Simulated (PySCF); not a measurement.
Someone meant to run BHANDHLYP/6-31G (PySCF) on C$_{4}$H$_{9}$O$_{2}$, doublet, geometry from GFN2-xTB.

PySCF was given this input:
```python
from pyscf import gto, scf, dft

mol = gto.Mole()
mol.atom = '''
    C     2.44720157   -1.02129477   -0.29635060
    O     1.31676909   -0.31157840   -0.56482361
    C     0.46231554   -0.08512686    0.52738208
    C    -0.78380904    0.65705136    0.03786570
    C    -1.61114882   -0.21861877   -0.89911877
    O    -1.50405380    1.02912239    1.19478465
    H     2.49622399   -1.62128075    0.59445259
    H     3.01296153   -1.27236533   -1.17078493
    H     0.96125851    0.52642872    1.29154708
    H     0.16494208   -1.03486274    0.99342648
    H    -0.45069934    1.55649950   -0.50506031
    H    -1.99146486   -1.08315486   -0.35897983
    H    -2.45194472    0.34093376   -1.30519436
    H    -0.98589222   -0.55808424   -1.71957734
    H    -2.34446278    1.41346813    0.92181169
'''
mol.basis = '6-31g'
mol.spin = 1
mol.verbose = 3
mol.build()

mf = dft.UKS(mol)
mf.xc = '0.5*HF + 0.5*B88 + LYP'
mf.kernel()
```

The log (banner, timings and long lists left out):

```
Traceback (most recent call last):
  File "input.py", line 28, in <module>
  File "<string>", line 2, in kernel
  File "site-packages/pyscf/scf/hf.py", line 2089, in scf
  File "site-packages/pyscf/dft/uks.py", line 184, in dump_flags
  File "site-packages/pyscf/dft/rks.py", line 371, in dump_flags
  File "site-packages/pyscf/dft/rks.py", line 403, in do_nlc
  File "site-packages/pyscf/dft/libxc.py", line 364, in is_nlc
  File "site-packages/pyscf/dft/libxc.py", line 1435, in _get_xc
  File "site-packages/pyscf/dft/libxc.py", line 1426, in _get_system_xc
  File "site-packages/pyscf/dft/libxc.py", line 1279, in __init__
  File "site-packages/pyscf/dft/libxc.py", line 686, in parse_xc
  File "site-packages/pyscf/dft/libxc.py", line 637, in parse_token
KeyError: "LibXCFunctional: name 'LYP' not found."
```

Question: What went wrong, and how is it mended?

Answer: The text has no comma between exchange and correlation. The run stops with an error: `KeyError: "LibXCFunctional: name 'LYP' not found."`. Mend: '0.5*HF + 0.5*B88, LYP'.
```diff
 mf = dft.UKS(mol)
-mf.xc = '0.5*HF + 0.5*B88 + LYP'
+mf.xc = 'bhandhlyp'
 mf.kernel()
```
The mended run converges to -307.91772 Eh.
